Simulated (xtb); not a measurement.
xtb input (GFN2-xTB):

```bash
xtb mol.xyz --gfn 2 --sp --chrg 0 --uhf 0
```
mol.xyz:
```
6

As    -0.00000000     0.00000000    -0.00000000
H      0.00688244    -0.00058830     1.60544894
H     -0.00688244     0.00058830    -1.60544894
H      1.53171662     0.00083780    -0.00656605
H     -0.76658177     1.32609870     0.00377221
H     -0.76513484    -1.32693650     0.00279384
```

Output:

```
           -------------------------------------------------
          |                Calculation Setup                |
           -------------------------------------------------

           -------------------------------------------------
          |                 G F N 2 - x T B                 |
           -------------------------------------------------

        Reference                      10.1021/acs.jctc.8b01176
      * Hamiltonian:
        H0-scaling (s, p, d)           1.850000    2.230000    2.230000
        zeta-weighting                 0.500000
      * Dispersion:
        s8                             2.700000
        a1                             0.520000
        a2                             5.000000
        s9                             5.000000
      * Repulsion:
        kExp                           1.500000    1.000000
        rExp                           1.000000
      * Coulomb:
        alpha                          2.000000
        third order                    shell-resolved
        anisotropic                    true
        a3                             3.000000
        a5                             4.000000
        cn-shift                       1.200000
        cn-exp                         4.000000
        max-rad                        5.000000

          ...................................................
          :                      SETUP                      :
          :.................................................:
          :  # basis functions                  15          :
          :  # atomic orbitals                  14          :
          :  # shells                            8          :
          :  # electrons                        10          :
          :  max. iterations                   250          :
          :  Hamiltonian                  GFN2-xTB          :
          :  restarted?                      false          :
          :  GBSA solvation                  false          :
          :  PC potential                    false          :
          :  electronic temp.          300.0000000     K    :
          :  accuracy                    1.0000000          :
          :  -> integral cutoff          0.2500000E+02      :
          :  -> integral neglect         0.1000000E-07      :
          :  -> SCF convergence          0.1000000E-05 Eh   :
          :  -> wf. convergence          0.1000000E-03 e    :
          :  Broyden damping             0.4000000          :
          :  net charge                          0          :
          :  unpaired electrons                  0          :
          ...................................................

 iter      E             dE          RMSdq      gap      omega  full diag
   1     -4.8272760 -0.482728E+01  0.147E+01    6.21       0.0  T
   2     -4.8388426 -0.115667E-01  0.101E+01    5.67       1.0  T
   3     -4.8380074  0.835202E-03  0.145E+00    4.99       1.0  T
   4     -4.8395182 -0.151074E-02  0.484E-01    5.33       1.0  T
   5     -4.8401732 -0.655025E-03  0.423E-01    5.17       1.0  T
   6     -4.8405845 -0.411325E-03  0.419E-02    5.24       1.0  T
   7     -4.8405885 -0.398485E-05  0.596E-03    5.24       6.9  T
   8     -4.8405885  0.317453E-07  0.440E-03    5.24       9.3  T
   9     -4.8405885 -0.418501E-07  0.828E-04    5.24      49.3  T
  10     -4.8405885 -0.147136E-08  0.224E-04    5.24     182.3  T

   *** convergence criteria satisfied after 10 iterations ***

         #    Occupation            Energy/Eh            Energy/eV
      -------------------------------------------------------------
         1        2.0000           -0.6129330             -16.6788
         2        2.0000           -0.4909279             -13.3588
         3        2.0000           -0.4909279             -13.3588
         4        2.0000           -0.4737094             -12.8903
         5        2.0000           -0.3804487             -10.3525 (HOMO)
         6                         -0.1877679              -5.1094 (LUMO)
         7                         -0.1877679              -5.1094
         8                         -0.0534246              -1.4538
         9                         -0.0534246              -1.4538
        10                         -0.0460757              -1.2538
       ...                                ...                  ...
        14                          1.0667293              29.0272
      -------------------------------------------------------------
                  HL-Gap            0.1926808 Eh            5.2431 eV
             Fermi-level           -0.2841083 Eh           -7.7310 eV

 SCC (total)                   0 d,  0 h,  0 min,  0.002 sec
 SCC setup                      ...        0 min,  0.000 sec (  5.498%)
 Dispersion                     ...        0 min,  0.000 sec (  1.489%)
 classical contributions        ...        0 min,  0.000 sec (  1.661%)
 integral evaluation            ...        0 min,  0.000 sec ( 10.422%)
 iterations                     ...        0 min,  0.002 sec ( 61.772%)
 molecular gradient             ...        0 min,  0.000 sec ( 13.518%)
 printout                       ...        0 min,  0.000 sec (  5.273%)

         :::::::::::::::::::::::::::::::::::::::::::::::::::::
         ::                     SUMMARY                     ::
         :::::::::::::::::::::::::::::::::::::::::::::::::::::
         :: total energy              -4.823620891104 Eh    ::
         :: gradient norm              0.018877952357 Eh/a0 ::
         :: HOMO-LUMO gap              5.243111475806 eV    ::
         ::.................................................::
         :: SCC energy                -4.840588413750 Eh    ::
         :: -> isotropic ES            0.005563979204 Eh    ::
         :: -> anisotropic ES          0.002722357624 Eh    ::
         :: -> anisotropic XC          0.003502374158 Eh    ::
         :: -> dispersion             -0.001713087940 Eh    ::
         :: repulsion energy           0.016967522646 Eh    ::
         :: add. restraining           0.000000000000 Eh    ::
         :: total charge               0.000000000000 e     ::
         :::::::::::::::::::::::::::::::::::::::::::::::::::::

           -------------------------------------------------
          |                Property Printout                |
           -------------------------------------------------

    * Orbital Energies and Occupations

         #    Occupation            Energy/Eh            Energy/eV
      -------------------------------------------------------------
         1        2.0000           -0.6129330             -16.6788
         2        2.0000           -0.4909279             -13.3588
         3        2.0000           -0.4909279             -13.3588
         4        2.0000           -0.4737094             -12.8903
         5        2.0000           -0.3804487             -10.3525 (HOMO)
         6                         -0.1877679              -5.1094 (LUMO)
         7                         -0.1877679              -5.1094
         8                         -0.0534246              -1.4538
         9                         -0.0534246              -1.4538
        10                         -0.0460757              -1.2538
        11                          0.1781256               4.8470
        12                          0.6855598              18.6550
        13                          0.6855598              18.6550
        14                          1.0667293              29.0272
      -------------------------------------------------------------
                  HL-Gap            0.1926808 Eh            5.2431 eV
             Fermi-level           -0.2841083 Eh           -7.7310 eV

     #   Z          covCN         q      C6AA      α(0)
Note: The following floating-point exceptions are signalling: IEEE_DENORMAL
normal termination of xtb
     1  33 As       4.806    -0.021   214.796    26.856
     2   1 H        0.951    -0.057     4.253     3.224
     3   1 H        0.951    -0.057     4.253     3.224
     4   1 H        0.968     0.045     2.379     2.411
     5   1 H        0.968     0.045     2.379     2.411
     6   1 H        0.968     0.045     2.379     2.411

 Mol. C6AA /au·bohr⁶  :        545.391970
 Mol. C8AA /au·bohr⁸  :      25220.486308
 Mol. α(0) /au        :         40.535355

Wiberg/Mayer (AO) data.
largest (>0.10) Wiberg bond orders for each atom

 ---------------------------------------------------------------------------
     #   Z sym  total        # sym  WBO       # sym  WBO       # sym  WBO
 ---------------------------------------------------------------------------
     1  33 As   4.406 --     5 H    0.889     6 H    0.889     4 H    0.889
                             2 H    0.870     3 H    0.870
     2   1 H    0.997 --     1 As   0.870
     3   1 H    0.997 --     1 As   0.870
     4   1 H    0.998 --     1 As   0.889
     5   1 H    0.998 --     1 As   0.889
     6   1 H    0.998 --     1 As   0.889
 ---------------------------------------------------------------------------

Topologies differ in total number of bonds
Writing topology from bond orders to xtbtopo.mol

molecular dipole:
                 x           y           z       tot (Debye)
 q only:       -0.000       0.000      -0.000
   full:       -0.000       0.000       0.000       0.000
molecular quadrupole (traceless):
                xx          xy          yy          xz          yz          zz
 q only:        0.804       0.000       0.804      -0.010       0.001      -1.608
  q+dip:        1.077       0.000       1.077      -0.014       0.001      -2.154
   full:        2.476       0.000       2.476      -0.032       0.003      -4.953

           -------------------------------------------------
          | TOTAL ENERGY               -4.823620891104 Eh   |
          | GRADIENT NORM               0.018877952357 Eh/α |
          | HOMO-LUMO GAP               5.243111475806 eV   |
           -------------------------------------------------

------------------------------------------------------------------------
------------------------------------------------------------------------
 total:
 SCF:
```
